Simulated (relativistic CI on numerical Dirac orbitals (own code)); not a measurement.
Energy levels of Cm VI

Method of calculation: Dirac-Coulomb-Breit CI, KLI orbitals optimised for each configuration, model QED, valence Slater integrals scaled by 0.85, P86 correlation energy added to each configuration (own radial code, finite nucleus).

CI space (outside the closed core [Rn]): 5f5, 5f4 6d, 5f4 7s, 5f4 7p, 5f4 8s, 5f4 8p, 5f3 7s2. Levels of other configurations are missing.

The lowest level is 5f5 6H°_5/2, with 63 % of that term; Hund's rules for 5f5 give 6H° with J = 5/2, in agreement.

| No. | Configuration | Term | J | E (cm⁻¹) | % | Landé g | Lifetime (s) |
| --- | --- | --- | --- | --- | --- | --- | --- |
| 1 | 5f5 | 6H° | 5/2 | 0.0 | 63 | 0.436 |  |
| 2 | 5f5 | 6H° | 7/2 | 5008.6 | 78 | 0.868 | 1.16e-01 |
| 3 | 5f5 | 6H° | 9/2 | 9332.7 | 84 | 1.066 | 1.38e-01 |
| 4 | 5f5 | 6F° | 5/2 | 9716.5 | 42 | 1.109 | 9.28e-02 |
| 5 | 5f5 | 6F° | 3/2 | 10030.3 | 65 | 0.950 | 2.73e-01 |
| 6 | 5f5 | 6F° | 1/2 | 10696.5 | 80 | -0.511 | 2.49e+01 |
| 7 | 5f5 | 6H° | 11/2 | 12839.1 | 79 | 1.166 | 2.76e-01 |
| 8 | 5f5 | 6F° | 7/2 | 14156.9 | 64 | 1.310 | 1.27e-01 |
| 9 | 5f5 | 6H° | 13/2 | 15608.5 | 65 | 1.208 | 7.60e-01 |
| 10 | 5f5 | 6H° | 15/2 | 16625.6 | 29 | 1.131 | 3.95e+01 |
| 11 | 5f5 | 6F° | 9/2 | 18231.4 | 72 | 1.368 | 2.60e-01 |
| 12 | 5f5 | 6F° | 5/2 | 19696.9 | 39 | 0.955 | 1.49e-02 |
| 13 | 5f5 | 4M° | 15/2 | 21270.5 | 42 | 1.037 | 1.37e-01 |
| 14 | 5f5 | 6F° | 11/2 | 21866.2 | 66 | 1.362 | 3.85e-01 |
| 15 | 5f5 | 4F° | 3/2 | 22182.5 | 71 | 0.581 | 2.26e-02 |
| 16 | 5f5 | 4I° | 9/2 | 23515.7 | 63 | 0.833 | 2.43e-02 |
| 17 | 5f5 | 4L° | 13/2 | 23759.9 | 45 | 0.945 | 5.83e-02 |
| 18 | 5f5 | 4K° | 11/2 | 23828.4 | 50 | 0.927 | 3.60e-02 |
| 19 | 5f5 | 4P° | 5/2 | 25066.7 | 32 | 1.375 | 2.52e-02 |
| 20 | 5f5 | 4G° | 7/2 | 25599.7 | 45 | 1.049 | 2.07e-02 |
| 21 | 5f5 | 4M° | 17/2 | 26609.1 | 66 | 1.006 | 7.66e-02 |
| 22 | 5f5 | 2P° | 1/2 | 27585.0 | 66 | 0.428 | 2.29e-02 |
| 23 | 5f5 | 6P° | 3/2 | 29195.9 | 48 | 1.947 | 7.56e-02 |
| 24 | 5f5 | 4G° | 9/2 | 29893.4 | 50 | 1.085 | 5.57e-02 |
| 25 | 5f5 | 4L° | 15/2 | 30064.2 | 42 | 1.012 | 6.05e-02 |
| 26 | 5f5 | 4M° | 19/2 | 30693.4 | 63 | 1.062 | 4.80e-01 |
| 27 | 5f5 | 4F° | 5/2 | 31199.5 | 55 | 0.901 | 1.59e-02 |
| 28 | 5f5 | 4H° | 7/2 | 31533.2 | 40 | 0.835 | 2.47e-02 |
| 29 | 5f5 | 4H° | 11/2 | 31992.4 | 37 | 1.114 | 8.07e-02 |
| 30 | 5f5 | 4K° | 13/2 | 32174.2 | 45 | 0.946 | 4.14e-02 |
| 31 | 5f5 | 4I° | 9/2 | 32277.9 | 24 | 1.053 | 2.26e-02 |
| 32 | 5f5 | 2K° | 15/2 | 32447.5 | 28 | 1.073 | 2.09e-02 |
| 33 | 5f5 | 4M° | 21/2 | 32609.0 | 54 | 1.088 | 7.77e+00 |
| 34 | 5f5 | 4L° | 17/2 | 33629.6 | 39 | 1.027 | 6.57e-01 |
| 35 | 5f5 | 4I° | 11/2 | 33954.2 | 51 | 0.944 | 1.51e-02 |
| 36 | 5f5 | 4I° | 13/2 | 34356.7 | 43 | 1.043 | 3.05e-02 |
| 37 | 5f5 | 4D° | 7/2 | 34448.8 | 44 | 1.436 | 2.77e-02 |
| 38 | 5f5 | 6P° | 5/2 | 35174.4 | 37 | 1.420 | 2.09e-02 |
| 39 | 5f5 | 4H° | 13/2 | 35572.3 | 38 | 1.111 | 2.75e-02 |
| 40 | 5f5 | 4D° | 3/2 | 36422.1 | 48 | 1.306 | 1.59e-02 |
| 41 | 5f5 | 4H° | 9/2 | 36884.0 | 26 | 1.041 | 1.96e-02 |
| 42 | 5f5 | 4G° | 7/2 | 36992.7 | 38 | 0.990 | 1.23e-02 |
| 43 | 5f5 | 4F° | 7/2 | 37320.2 | 37 | 1.130 | 2.40e-02 |
| 44 | 5f5 | 4G° | 5/2 | 37835.3 | 70 | 0.708 | 2.38e-02 |
| 45 | 5f5 | 4K° | 17/2 | 38035.9 | 56 | 1.099 | 3.34e-02 |
| 46 | 5f5 | 2H° | 11/2 | 38573.8 | 25 | 1.094 | 2.18e-02 |
| 47 | 5f5 | 2P° | 3/2 | 39116.8 | 36 | 1.558 | 3.60e-02 |
| 48 | 5f5 | 4G° | 11/2 | 39506.2 | 40 | 1.155 | 2.24e-02 |
| 49 | 5f5 | 4F° | 9/2 | 39711.8 | 48 | 1.114 | 4.83e-02 |
| 50 | 5f5 | 6P° | 7/2 | 39850.3 | 50 | 1.496 | 1.00e-01 |
| 51 | 5f5 | 4K° | 15/2 | 40207.2 | 55 | 1.052 | 3.52e-02 |
| 52 | 5f5 | 2M° | 19/2 | 40725.0 | 33 | 1.073 | 5.08e-02 |
| 53 | 5f5 | 4P° | 1/2 | 40748.7 | 70 | 1.851 | 1.49e-02 |
| 54 | 5f5 | 4I° | 15/2 | 41027.3 | 38 | 1.085 | 7.55e-02 |
| 55 | 5f5 | 4G° | 9/2 | 41200.2 | 49 | 1.049 | 1.44e-02 |
| 56 | 5f5 | 2D° | 3/2 | 41311.8 | 32 | 0.930 | 3.24e-02 |
| 57 | 5f5 | 4F° | 5/2 | 41362.1 | 29 | 1.041 | 2.65e-02 |
| 58 | 5f5 | 4G° | 5/2 | 42294.2 | 27 | 0.994 | 2.01e-02 |
| 59 | 5f5 | 4F° | 9/2 | 42858.7 | 40 | 1.172 | 2.11e-02 |
| 60 | 5f5 | 2N° | 19/2 | 42958.2 | 59 | 1.035 | 2.53e-02 |
| 61 | 5f5 | 4I° | 11/2 | 43078.4 | 53 | 1.027 | 3.67e-02 |
| 62 | 5f5 | 2O° | 21/2 | 43255.4 | 53 | 1.032 | 3.76e-02 |
| 63 | 5f5 | 4F° | 7/2 | 44242.1 | 47 | 1.198 | 3.22e-02 |
| 64 | 5f5 | 2H° | 9/2 | 44448.5 | 38 | 1.012 | 2.15e-02 |
| 65 | 5f5 | 2M° | 17/2 | 44781.6 | 59 | 1.002 | 3.58e-02 |
| 66 | 5f5 | 4H° | 13/2 | 44938.5 | 38 | 1.066 | 2.63e-02 |
| 67 | 5f5 | 4I° | 15/2 | 45530.3 | 38 | 1.075 | 9.82e-03 |
| 68 | 5f5 | 2F° | 5/2 | 45861.7 | 23 | 1.014 | 1.84e-02 |
| 69 | 5f5 | 4G° | 11/2 | 45986.9 | 25 | 1.059 | 2.28e-02 |
| 70 | 5f5 | 2K° | 13/2 | 46143.4 | 34 | 1.047 | 3.09e-02 |

Energies count from the lowest computed level; ° marks odd parity; lifetimes are radiative, by E1, M1, E2 decay to levels of this space only.

The mean weight of the leading LS term, summed over parents, in these 70 levels is 48 %, and that of the leading jj configuration (from the same eigenvectors) 58 %, so jj coupling describes them better and the LS labels are nominal.

At this charge configurations can still be misplaced by up to about 7 % of their energy. Levels and lines within the n = 5 or 6 shells can be off by up to 10 % or somewhat more, and those that change n by about 2 %, since core polarisation is missing.

LS names give the leading component of a level, which can be under half, so a name can repeat, a term be missing and a line seem to break the LS rules.

Run time: the calculation behind this took 3.3 s of wall time on one thread (processor not recorded).
